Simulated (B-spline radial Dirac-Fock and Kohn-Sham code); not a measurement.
# X-ray scattering factor of U⁺

System: uranium as U⁺, [Rn] 5f1 6d2 7s2 (an excited configuration).

Input of the calculation (task.json; shells as n, l, electrons):

```json
{"items": [{
  "Z": 92,
  "q": 1,
  "cfg": [[1, 0, 2], [2, 0, 2], [2, 1, 6], [3, 0, 2], [3, 1, 6], [3, 2, 10], [4, 0, 2], [4, 1, 6], [4, 2, 10], [4, 3, 14], [5, 0, 2], [5, 1, 6], [5, 2, 10], [5, 3, 1], [6, 0, 2], [6, 1, 6], [6, 2, 2], [7, 0, 2]],
  "A": 238,
  "rrms": 5.8571,
  "do": ["scatter"],
  "s": [0.0, 0.05, 0.1, 0.15, 0.2, 0.25, 0.3, 0.35, 0.4, 0.45, 0.5, 0.6, 0.7, 0.8, 0.9, 1.0, 1.1, 1.2, 1.4, 1.6, 1.8, 2.0, 2.5, 3.0, 3.5, 4.0, 5.0, 6.0],
  "pz": [0, 0.1, 0.15, 0.21, 0.31, 0.46, 0.67, 0.98, 1.4, 2.1, 3.1, 4.5, 6.6, 9.6, 14.0, 21.0, 30.0, 44.0, 65.0, 94.0, 140.0],
  "hv_scatter": [1000, 2000, 5000, 8047.8, 30000, 100000, 500000, 1000000]
}]}
```

Launch: `python xray_run.py task.json out`

The computed values come from an atomic code on a B-spline grid: Dirac-Fock densities. f₀ is the Fourier transform of the spherical electron density, S the Waller-Hartree incoherent function, and s = sin θ/λ. The electron scattering factor follows from the Mott-Bethe formula f_e = 0.023934 Å⁻¹·(Z − f₀)/s².

| s (Å⁻¹) | f₀ | S | f_e (Å) |
| --- | --- | --- | --- |
| 0 | 91.000 | 0.000 | – |
| 0.05 | 89.425 | 1.917 | 24.654 |
| 0.1 | 85.581 | 5.437 | 15.363 |
| 0.15 | 80.995 | 8.710 | 11.707 |
| 0.2 | 76.495 | 11.800 | 9.277 |
| 0.25 | 72.277 | 14.711 | 7.553 |
| 0.3 | 68.354 | 17.457 | 6.288 |
| 0.35 | 64.730 | 20.052 | 5.328 |
| 0.4 | 61.396 | 22.445 | 4.578 |
| 0.45 | 58.326 | 24.613 | 3.980 |
| 0.5 | 55.486 | 26.600 | 3.496 |
| 0.6 | 50.365 | 30.284 | 2.768 |
| 0.7 | 45.863 | 33.755 | 2.254 |
| 0.8 | 41.910 | 37.008 | 1.873 |
| 0.9 | 38.457 | 40.017 | 1.582 |
| 1 | 35.433 | 42.766 | 1.354 |
| 1.1 | 32.756 | 45.240 | 1.172 |
| 1.2 | 30.351 | 47.443 | 1.025 |
| 1.4 | 26.169 | 51.199 | 0.804 |
| 1.6 | 22.692 | 54.413 | 0.648 |
| 1.8 | 19.887 | 57.319 | 0.533 |
| 2 | 17.717 | 60.002 | 0.444 |
| 2.5 | 14.342 | 65.874 | 0.297 |
| 3 | 12.297 | 70.479 | 0.212 |
| 3.5 | 10.499 | 73.876 | 0.159 |
| 4 | 8.825 | 76.408 | 0.124 |
| 5 | 6.376 | 80.018 | 0.082 |
| 6 | 5.133 | 82.529 | 0.058 |

f₀ starts at the number of electrons, 91, and has fallen to half at s ≈ 0.71 Å⁻¹. The sum of ⟨r²⟩ over the electrons is 90.53 bohr². For an ion f_e diverges as s goes to zero, because of the net charge.
